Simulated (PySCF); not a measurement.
Ga(F)(OH)2(OH2) (FGaH4O3), SMILES O.[Ga]([OH])([F])[OH] (of its parts, which are bonded in the computed structure), neutral, multiplicity 1. Atoms are numbered in the order given.

```xyz
9

Ga     0.1475    -0.1176    -0.1250
F      1.2340     1.2090     0.3349
O      0.6489    -1.7859     0.2433
H      1.4127    -1.8396     0.8276
O     -1.0315     0.2149    -1.4381
H     -1.1075    -0.4689    -2.1106
O     -1.2633     0.6579     1.2090
H     -1.9558     0.8757     0.5603
H     -0.8603     1.5019     1.4703
```

Geometry optimised at ωB97X-D3(BJ)/def2-SVP. The structure was generated by enumeration; whether it is a known compound was not checked. One conformer was computed; it need not be the lowest.

Level of theory: PySCF with ωB97X-D3(BJ)/def2-SVP.

Frequencies are harmonic and unscaled.

Computed normal modes with their intensities:
```
mode  ν (cm⁻¹)  IR (km/mol)  Raman (Å⁴/amu)  depolarisation  moving atoms (share of kinetic energy)
----  --------  -----------  --------------  --------------  --------------------------------------
1           98          2.9             0.1            0.70          O 52 %, F 20 %, H 19 %, Ga 8 %
2          130         15.9             0.5            0.74                  O 73 %, H 11 %, F 10 %
3          166         32.0             1.3            0.75         O 53 %, H 26 %, Ga 11 %, F 10 %
4          186         34.7             0.8            0.71         F 39 %, O 34 %, Ga 18 %, H 10 %
5          224         59.1             0.4            0.72         O 40 %, Ga 26 %, F 18 %, H 16 %
6          228         25.3             0.7            0.74                          H 80 %, O 13 %
7          274        144.8             0.5            0.75                          H 77 %, O 17 %
8          340         85.1             1.4            0.65                          H 75 %, O 20 %
9          354         48.5             0.6            0.33                 O 56 %, H 29 %, Ga 14 %
10         621        287.8             0.9            0.67                          H 75 %, O 20 %
11         650         37.1             7.9            0.06                          F 52 %, O 37 %
12         688         59.1             4.7            0.34                          H 58 %, O 39 %
13         722         96.6             2.2            0.46         O 30 %, H 24 %, F 24 %, Ga 21 %
14         746        144.3             1.5            0.39                         O 68 %, Ga 24 %
15         804         77.1             0.9            0.71                                  H 90 %
16         827        113.8             2.3            0.71                                  H 88 %
17        1610         83.2             3.5            0.74                                  H 93 %
18        3759         79.7            45.2            0.06                                  H 96 %
19        3857        179.2            20.9            0.64                                  H 93 %
20        3924         65.8            92.1            0.27                                  H 94 %
21        3938         64.2            91.3            0.25                                  H 94 %
```
